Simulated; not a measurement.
Values are calculated unless marked as measured or tabulated.
Species: the thorium ion Th2+. Configuration: [Rn] 5f0.5 6d1.5 (fractional occupations, a model configuration). Code: a radial shooting solver on a logarithmic mesh with Libxc functionals. Model: Dirac Kohn-Sham, PBE, spin-unpolarised, spherical densities, finite nucleus; open shells are shared between the two j in proportion to 2j + 1; Fermi nuclear charge, rms radius 5.7848 fm.

Unscreened Slater integrals over Kohn-Sham orbitals (hartree). Large and small components are both included.

\begin{tabular}{lr}
integral & value \\ \hline
F0(6d5/2,6d5/2) & 0.31564 \\
F2(6d5/2,6d5/2) & 0.16891 \\
F4(6d5/2,6d5/2) & 0.11306 \\
F0(6d5/2,6d3/2) & 0.32119 \\
F2(6d5/2,6d3/2) & 0.17165 \\
G2(6d5/2,6d3/2) & 0.17135 \\
G4(6d5/2,6d3/2) & 0.11472 \\
F0(6d5/2,5f7/2) & 0.37696 \\
F2(6d5/2,5f7/2) & 0.14205 \\
F4(6d5/2,5f7/2) & 0.080744 \\
G1(6d5/2,5f7/2) & 0.10349 \\
G3(6d5/2,5f7/2) & 0.073881 \\
G5(6d5/2,5f7/2) & 0.054679 \\
F0(6d5/2,5f5/2) & 0.37886 \\
F2(6d5/2,5f5/2) & 0.13992 \\
F4(6d5/2,5f5/2) & 0.078785 \\
G1(6d5/2,5f5/2) & 0.098005 \\
G3(6d5/2,5f5/2) & 0.070733 \\
G5(6d5/2,5f5/2) & 0.052545 \\
F0(6d3/2,6d3/2) & 0.32712 \\
F2(6d3/2,6d3/2) & 0.17501 \\
F0(6d3/2,5f7/2) & 0.38799 \\
F2(6d3/2,5f7/2) & 0.15043 \\
G3(6d3/2,5f7/2) & 0.080902 \\
G5(6d3/2,5f7/2) & 0.059650 \\
F0(6d3/2,5f5/2) & 0.39005 \\
F2(6d3/2,5f5/2) & 0.14838 \\
G1(6d3/2,5f5/2) & 0.10906 \\
G3(6d3/2,5f5/2) & 0.077691 \\
F0(5f7/2,5f7/2) & 0.56399 \\
F2(5f7/2,5f7/2) & 0.27404 \\
F4(5f7/2,5f7/2) & 0.17595 \\
F6(5f7/2,5f7/2) & 0.12801 \\
F0(5f7/2,5f5/2) & 0.57115 \\
F2(5f7/2,5f5/2) & 0.27773 \\
F4(5f7/2,5f5/2) & 0.17841 \\
G2(5f7/2,5f5/2) & 0.27750 \\
G4(5f7/2,5f5/2) & 0.17829 \\
G6(5f7/2,5f5/2) & 0.12976 \\
F0(5f5/2,5f5/2) & 0.57856 \\
F2(5f5/2,5f5/2) & 0.28173 \\
F4(5f5/2,5f5/2) & 0.18111 \\
\end{tabular}

Time and hardware: the run behind this took 0.22 s of wall time on one thread (processor not recorded).
